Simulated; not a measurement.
A set of 12 reactions (redistribution), with CCSD(T)/CBS values in kJ/mol:

| reaction | ΔE |
| --- | --- |
| `[SiH3]OB(S)S` + `[NH2][Hf]([Cl])([Cl])[Cl]` → `NB(S)S` + `[SiH3][O][Hf]([Cl])([Cl])[Cl]` | -75.5 |
| `[SiH3]C[S][GaH2]` + `BCB` → `[BH2][GaH2]` + `BCSC[SiH3]` | 182.5 |
| `C[O][InH][Cl]` + `C[O][Ga]([OH])[Br]` → `C[O][In]([Cl])[Br]` + `C[O][GaH][OH]` | 2.2 |
| `[BH2][GeH2][O]C` + `NB[SiH2]Cl` → `[BH2][GeH2][BH]N` + `CO[SiH2]Cl` | -101.0 |
| `CNB(N)O` + `N#[C][Ga]([Cl])[Cl]` → `N#CB(N)O` + `C[NH][Ga]([Cl])[Cl]` | 0.9 |
| `[CH3][Ge]([NH2])([F])[F]` + `C[O][Al]([OH])[SiH3]` → `[CH3][Ge]([OH])([F])[F]` + `C[O][Al]([NH2])[SiH3]` | 22.7 |
| `[Br][SnH3]` + `CCO[Si](C)(F)Cl` → `[Cl][SnH2][Br]` + `CCO[SiH](C)F` | 24.6 |
| `[OH][GaH][SeH]` + `N=C[SeH]` → `N=[CH][GaH][OH]` + `[SeH][SeH]` | 103.2 |
| `[BH2][GeH2][O]C` + `N[SiH2][AlH2]` → `B[SiH2]N` + `C[O][GeH2][AlH2]` | -10.8 |
| `C[Si](F)([SiH3])S` + `C[SiH2]N[SiH2]Cl` → `[SiH3][SiH2]N[SiH2]Cl` + `C[Si](C)(F)S` | -0.8 |
| `C[O][InH][Cl]` + `FB1CO1` → `[Cl][InH2]` + `COC1OB1F` | 72.4 |
| `[Br][GeH2][Br]` + `[CH3][AlH][OH]` → `[OH][GeH2][Br]` + `[CH3][AlH][Br]` | 16.5 |

Program: an electronic-structure code. Geometries: PBE0-D4/def2-TZVP. ΔE: electronic, gas phase. CCSD(T)/CBS adds triple-zeta CCSD(T) − MP2 to the extrapolated MP2 energy (def2 sets, frozen cores). This one scheme is used for every species. Functionals use def2-TZVPP. B3LYP here is the variant with VWN-RPA as its local correlation; programs differ in this. def2 core potentials past Kr. For Br, Ga, Ge, Hf, In, Se, Sn outer-core shells are correlated without core-valence functions, which leaves a few kJ/mol of doubt a bond. Scalar relativity is left out up to krypton. One conformer a species, not always the lowest.

(1) Give the mean, mean absolute and largest difference (level minus CCSD(T)/CBS, kJ/mol) for: r2SCAN-D4, ωB97X-V, PBE, B3LYP, HF/def2-TZVPP, MP2/def2-TZVPP, SCS-MP2/def2-TZVPP, CCSD/def2-TZVPP, CCSD(T)/def2-TZVPP, HF/def2-QZVPP, MP2/def2-QZVPP, SCS-MP2/def2-QZVPP, HF/CBS(def2), MP2/CBS(def2). (An estimate is asked.)

The largest T1 diagnostic in the set is 0.016, for `C[O][InH][Cl]` (customary mark 0.02).

CCSD(T)/CBS is a level of theory with its own doubt, and the functionals carry their triple-zeta basis error, so these figures describe this set and don't rank the functionals.

## Answers

(1) Computed: 
```tsv
level	mean	mean absolute	largest
r2SCAN-D4	0.5	4.3	-13.7
ωB97X-V	-0.3	3.9	-14.2
PBE	-0.6	4.3	-18.2
B3LYP	-0.7	3.8	-13.7
HF/def2-TZVPP	-0.3	4.9	-13.5
MP2/def2-TZVPP	2.2	3.5	11.2
SCS-MP2/def2-TZVPP	1.1	2.6	4.9
CCSD/def2-TZVPP	0.7	3.4	-9.0
CCSD(T)/def2-TZVPP	0.9	3.2	-9.1
HF/def2-QZVPP	-0.8	4.7	-12.0
MP2/def2-QZVPP	1.6	2.9	9.0
SCS-MP2/def2-QZVPP	0.5	1.5	-3.2
HF/CBS(def2)	-0.9	4.7	-11.7
MP2/CBS(def2)	1.3	3.1	8.5
```

Wall-clock times of runs on species here (4 to 15 atoms): PBE0-D4/def2-TZVPP single point (46 runs), 0.8 to 11 s each on 2 to 4 threads, plus one NVIDIA H100 GPU for 3 of the runs; wB97X-V/def2-TZVPP single point (46 runs), 2.3 to 21 s each on 2 to 4 threads, plus one NVIDIA H100 GPU for 3 of the runs; PBE0-D4/def2-TZVP relaxation (46 runs), 4 s to 2 min each on 2 to 4 threads, plus one NVIDIA H100 GPU for 8 of the runs; PBE0-D4/def2-TZVP vibrational analysis (35 runs), 5.5 s to 9.2 min each on 2 to 4 threads, plus one NVIDIA H100 GPU for 4 of the runs. They ran on various AMD EPYC, Arm Neoverse and Intel Xeon processors (where recorded). Some hosts and some GPUs were shared, so the times are rough. The program was a development build.
